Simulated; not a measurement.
The numbers below are computed, except where a source is named.
The curium ion Cm+, 95 electrons, occupied as [Rn] 5f7 7s2. Level of theory: scalar-relativistic Kohn-Sham, r2SCAN, spin-polarised, spherical densities, finite nucleus; open shells are filled with parallel spins first (spin-orbit coupling, left out, can overturn this in heavy ions); meta-GGA in the generalised Kohn-Sham scheme; Fermi nuclear charge, rms radius 5.8153 fm; hard spherical wall at 5 bohr (a radial shooting solver on a logarithmic mesh with Libxc functionals).

Normalised radial functions P(r) = r R(r), r in bohr:

r           6s up    7s up
0.001441   0.0965   0.0422
0.001677   0.1044   0.0457
0.001937   0.1119   0.0489
0.002237   0.1192   0.0521
0.002584   0.1260   0.0551
0.002984   0.1322   0.0578
0.003446   0.1372   0.0600
0.004012   0.1408   0.0616
0.004633   0.1419   0.0621
0.005351   0.1402   0.0613
0.006179   0.1349   0.0590
0.007136   0.1252   0.0548
0.008308   0.1095   0.0479
0.009595   0.0887   0.0388
0.01108    0.0616   0.0269
0.0128     0.0282   0.0123
0.01478   -0.0110  -0.0048
0.0172    -0.0570  -0.0250
0.01987   -0.1025  -0.0449
0.02295   -0.1460  -0.0639
0.0265    -0.1824  -0.0798
0.03061   -0.2056  -0.0899
0.03563   -0.2084  -0.0911
0.04115   -0.1846  -0.0806
0.04752   -0.1314  -0.0573
0.05488   -0.0501  -0.0217
0.06338    0.0517   0.0228
0.0732     0.1585   0.0695
0.08522    0.2517   0.1101
0.09842    0.2942   0.1286
0.1137     0.2696   0.1174
0.1313     0.1685   0.0729
0.1516     0.0036   0.0004
0.1765    -0.1974  -0.0875
0.2038    -0.3522  -0.1545
0.2354    -0.4095  -0.1781
0.2718    -0.3292  -0.1407
0.3139    -0.1159  -0.0451
0.3655     0.1899   0.0894
0.4221     0.4541   0.2023
0.4875     0.5888   0.2535
0.563      0.5265   0.2135
0.6501     0.2657   0.0850
0.7569    -0.1509  -0.1060
0.8741    -0.5630  -0.2771
1.009     -0.8809  -0.3776
1.166     -1.0371  -0.3690
1.346     -1.0217  -0.2452
1.555     -0.8742  -0.0319
1.81      -0.6464   0.2371
2.091     -0.4284   0.4771
2.414     -0.2511   0.6553
2.788     -0.1298   0.7380
3.22      -0.0587   0.7077
3.749     -0.0218   0.5515
4.329     -0.0069   0.3063
5         0.0000   0.0000

6s up: eigenvalue -64.450 eV, 5 radial nodes at r = 0.0142, 0.0591, 0.152, 0.333, 0.719 bohr, <r> = 1.34 bohr, 90 % of the charge inside 1.91 bohr. 7s up: eigenvalue -7.158 eV, 6 radial nodes at r = 0.0142, 0.0590, 0.152, 0.331, 0.697, 1.58 bohr, <r> = 2.88 bohr, 90 % of the charge inside 3.87 bohr.

Cost: the calculation behind this took 0.4 s of wall time on one thread (processor not recorded).
